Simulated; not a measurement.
A made-up structure of C$_{2}$H$_{4}$BN, singlet:

| atom | x (Å) | y (Å) | z (Å) |
| --- | --- | --- | --- |
| B1 | -0.0820 | 1.8820 | -1.2138 |
| C2 | 0.2602 | 0.6328 | -0.7544 |
| N3 | 0.6046 | -0.4939 | -0.3816 |
| C4 | -0.0085 | -1.1010 | 0.7776 |
| H5 | -0.3445 | 2.9413 | -1.6356 |
| H6 | 0.1790 | 0.9709 | -1.8652 |
| H7 | -0.7678 | -0.4677 | 1.2466 |
| H8 | 0.7835 | -1.3392 | 1.4928 |

It is relaxed with PBE-D4/def2-SVP and then PBE0-D4/def2-TZVP. Atoms count as bonded within 1.22 times the sum of their covalent radii (H–H: 0.88 Å). The end point is not checked to be a true minimum.

(1) Does its bonding change? (Judge from chemistry; the calculation decides.)

## Answers

(1) The calculation gives: Yes. Formed: none; broken: C2–H6.

Where it ends: The first stage lowers the energy by 3.44 eV in 19 steps. It ends as C₂H₄BN ([BH2][C][N][CH2]):
```
8
angstrom
B 0.1150 1.7202 -1.7256
C 0.0871 0.7363 -0.6733
N 0.0646 -0.0793 0.1983
C 0.0415 -0.9494 1.1270
H -0.5534 2.7021 -1.6115
H 0.8060 1.5211 -2.6779
H -0.5807 -0.7823 1.9968
H 0.6445 -1.8434 1.0327
```

Labels in which every atom is bracketed show which atoms are joined, not bond orders.

For scale, one of the runs: PBE0-D4/def2-TZVP relaxation, 148 basis functions, launched by `dft run in.yaml --threads 2 --pin off --events-out ev --progress --plain --max-ram 4352MiB`. Hardware: 2 CPU threads of an Arm Neoverse V1, shared host. Wall time about 23 s.
